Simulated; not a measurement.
Rn III, 84 electrons, occupied as [Hg] 6p4.

All-electron calculation, Dirac Kohn-Sham, PBEsol, spin-unpolarised, spherical densities, point nucleus; open shells are shared between the two j in proportion to 2j + 1. Program: a radial shooting solver on a logarithmic mesh with Libxc functionals.

Energy parts (eV):
| part | energy |
|---|---|
| total | -642570.84 |
| kinetic | 762734.52 |
| electron-nucleus | -1637014.45 |
| Hartree | 243072.78 |
| exchange-correlation | -11363.67 |

Orbitals (lengths in bohr, moments of r in powers of bohr; r(max) is where P^2 peaks; r(90%) holds 90 % of the orbital's charge):
orbital	occ.	eigenvalue (eV)	r(90%)	r(max)	<r^4>
1s1/2	2	-98442.95	0.0277	0.009116	2.781e-07
2s1/2	2	-17924.69	0.0984	0.05363	0.00003902
2p1/2	2	-17243.41	0.0857	0.03889	0.00002276
2p3/2	4	-14493.13	0.0982	0.04708	0.00003893
3s1/2	2	-4410.017	0.240	0.1510	0.001399
3p1/2	2	-4101.812	0.231	0.1404	0.001202
3p3/2	4	-3479.792	0.255	0.1568	0.001781
3d3/2	4	-2980.938	0.229	0.1212	0.001150
3d5/2	6	-2850.732	0.236	0.1257	0.001291
4s1/2	2	-1065.962	0.511	0.3380	0.02967
4p1/2	2	-930.3348	0.517	0.3348	0.03084
4p3/2	4	-773.8814	0.567	0.3675	0.04460
4d3/2	4	-554.8443	0.583	0.3570	0.04933
4d5/2	6	-525.7076	0.599	0.3667	0.05486
4f5/2	6	-239.6892	0.635	0.3185	0.07013
4f7/2	8	-232.6471	0.644	0.3229	0.07409
5s1/2	2	-220.7256	1.09	0.7204	0.6225
5p1/2	2	-171.5782	1.16	0.7487	0.7948
5p3/2	4	-138.7623	1.28	0.8227	1.184
5d3/2	4	-68.4397	1.56	0.9204	2.554
5d5/2	6	-63.9881	1.61	0.9474	2.913
6s1/2	2	-40.4585	2.58	1.630	19.41
6p1/2	1.33333	-28.2307	3.00	1.831	34.82
6p3/2	2.66667	-23.8100	3.34	2.045	53.75
7s1/2	0	-11.5403	5.94	3.884	540.8

The highest occupied level is 6p3/2 at -23.810 eV. Summed over all electrons, <r^2> = 55.82 bohr^2, which gives a Langevin (diamagnetic) susceptibility term of -44.2 x 10^-6 cm^3/mol. For comparison, the ionisation energy in NIST's Atomic Spectra Database is 29 eV (semi-empirical). In exact Kohn-Sham theory the highest level is minus the ionisation energy, but local and semilocal functionals leave it too shallow, through self-interaction and a potential that decays too fast; potentials with the right tail come closer.

Beside tabulated values, note that spin-unpolarised runs miss the spin-polarisation part of the exchange energy of open shells.

Time and hardware: the calculation behind this took 0.2 s on one thread (processor not recorded).
